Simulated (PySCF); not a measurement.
Dipole response of Rn (radon, neutral)

[Rn], closed-shell 1S. All numbers are calculated (PySCF 2.14, the spin-free X2C one-electron Hamiltonian (Gaussian nucleus), in aug-cc-pwCVTZ-DK3 with one added diffuse shell each of s, d, f type (12s10p9d6f1g, 138 functions)). Coupled (time-dependent) response in atomic units; α is the mean over directions.

```csv
method,mean α (bohr³),C₆ (like pair),S(−4)
PBE,35.74,441.8,232.6
```

S(−4) is the Cauchy moment in α(ω) = α(0) + S(−4) ω² + …

Reference α: 35 ± 2 bohr³ (recommended; Schwerdtfeger and Nagle, table of static dipole polarizabilities (2023 update)). Published C₆: 408.0 (Gould and Bucko (2016)).

α(iu) at PBE:

```tsv
u (hartree)	α(iu) (bohr³)
0	35.74
0.0500	35.17
0.100	33.60
0.200	28.86
0.300	23.82
0.500	16.08
0.750	10.47
1.00	7.373
1.50	4.346
2.00	2.952
3.00	1.680
5.00	0.7774
```

A single London oscillator, α(iu) = α/(1 + u²/ω²), gives C₆ = (3/4) ω α². Matching the computed C₆ needs ω = 4 × 441.8 / (3 × 35.74²) = 0.461 hartree.

Spin-orbit coupling, which splits the p, d and f shells strongly at this Z, is absent.
